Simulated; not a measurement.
Results of a calculation; reference values are marked as such.
Species: the nobelium ion No46+. Configuration: [Kr] 4d10 4f10. Level of theory: scalar-relativistic Kohn-Sham, PBE, spin-polarised, spherical densities, finite nucleus; open shells are filled with parallel spins first (spin-orbit coupling, left out, can overturn this in heavy ions); Fermi nuclear charge, rms radius 5.9 fm (estimated from 0.836 A^(1/3) + 0.57 fm) (a radial shooting solver on a logarithmic mesh with Libxc functionals).

Radial electron density D(r) = 4 pi r^2 rho(r):

r (bohr),D(r) (e/bohr),spin D(r)
0.0004929,16.44,-0.000156
0.0005558,19.13,-0.000181
0.0006267,22.21,-0.000209
0.0007065,25.72,-0.000241
0.0007966,29.71,-0.000277
0.0008982,34.23,-0.000317
0.001013,39.31,-0.000362
0.001142,44.99,-0.000412
0.001287,51.30,-0.000466
0.001452,58.25,-0.000524
0.001637,65.84,-0.000586
0.001845,74.04,-0.000652
0.002081,82.78,-0.000720
0.002346,91.95,-0.000789
0.002645,101.4,-0.000858
0.002982,111.0,-0.000925
0.003362,120.3,-0.000989
0.003791,129.2,-0.00105
0.004274,137.2,-0.00110
0.004819,143.9,-0.00115
0.005434,149.0,-0.00121
0.006127,152.1,-0.00127
0.006908,153.0,-0.00136
0.007788,151.7,-0.00150
0.008781,148.4,-0.00171
0.009901,143.7,-0.00204
0.01116,138.5,-0.00252
0.01259,134.0,-0.00319
0.01419,131.6,-0.00407
0.016,132.7,-0.00515
0.01804,138.2,-0.00637
0.02034,148.3,-0.00757
0.02275,161.4,-0.00843
0.02565,177.2,-0.00861
0.02892,192.1,-0.00731
0.03261,202.7,-0.00326
0.03677,206.1,0.00572
0.04146,201.2,0.0237
0.04674,189.6,0.0582
0.0527,175.6,0.123
0.05942,165.0,0.244
0.067,162.8,0.461
0.07554,170.5,0.837
0.08517,184.3,1.46
0.09603,196.1,2.43
0.1083,197.2,3.86
0.1221,183.6,5.80
0.1376,159.0,8.24
0.1552,133.8,11.0
0.175,118.7,13.7
0.1973,117.9,15.9
0.2224,126.0,17.0
0.2508,131.3,16.6
0.2828,124.3,14.8
0.3188,102.8,11.8
0.3595,73.09,8.39
0.4053,44.11,5.23
0.457,22.35,2.81
0.5152,9.383,1.28
0.5809,3.215,0.485
0.655,0.8804,0.149
0.7385,0.1881,0.0358
0.8327,0.03052,0.00654
0.9388,0.003647,0.000874

D(r) has 4 maxima, at r = 0.00685, 0.0365, 0.103, 0.251 bohr, and minima at 0.0147, 0.0649, 0.187 bohr, inside which lie 1.82, 10.76, 30.43 electrons.

Timing: the run behind this needed 0.23 s on one thread (processor not recorded).
